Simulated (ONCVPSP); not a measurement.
# Transferability test, ONCV potential for Cm (Z = 96)

Cm, optimised norm-conserving Vanderbilt (ONCV), made with ONCVPSP 4.0.1 (BLYP, scalar-relativistic). Core [Xe] 4f14 5d10, reference 5f7 6s2 6p6 6d1.5 7s1.5. Waves: 6s+7s: rc 2.20 bohr, ncon 3, nbas 7, qcut 4.6 1/bohr, 2 projectors; 6p: rc 2.04 bohr, ncon 3, nbas 6, qcut 7.8 1/bohr, 2 projectors, debl 0.8 Ha; 6d: rc 2.90 bohr, ncon 3, nbas 7, qcut 3.5 1/bohr, 2 projectors, debl 2 Ha; 5f: rc 1.05 bohr, ncon 4, nbas 8, qcut 12 1/bohr, 2 projectors, debl 4 Ha. Local part: polynomial inside 0.85 bohr (lpopt 1, dvloc0 3 Ha). Core correction: none.

In the p channel the program set the typed energies aside and used -0.932, 0.250 Ha.

Energies are relative to the spin-unpolarised reference configuration 5f7 6s2 6p6 6d1.5 7s1.5; without spin polarisation the order of configurations can differ from experiment.

```tsv
valence configuration	charge	ΔE all-electron (eV)	error AE − PS (meV)
5f7 6s2 6p6 6d1 7s2	0	-1.286	+0.3
5f7 6s2 6p6 6d1 7s1	+1	5.798	-2.6
5f7 6s2 6p6 6d1 7s0	+2	18.717	-9.4
5f7 6s2 6p6 6d1 7s1 7p1	0	2.286	0.0
```

Levels in the configuration 5f7 6s2 6p6 6d1 7s2:

```tsv
level	all-electron (eV)	pseudo (eV)
5f	-6.542	-6.515
6s	-55.848	-55.816
6p	-25.730	-25.733
6d	-1.871	-1.875
7s	-4.411	-4.409
```

Note: ghosts flagged at negative energy: s at -289.0 eV, p at -158.1 eV; GHOST(+) flagged for d at 80.0 eV. A true bound ghost makes a file unfit for plane-wave use.

Timing: the ONCVPSP run behind this needed 11 s on one thread (processor not recorded).
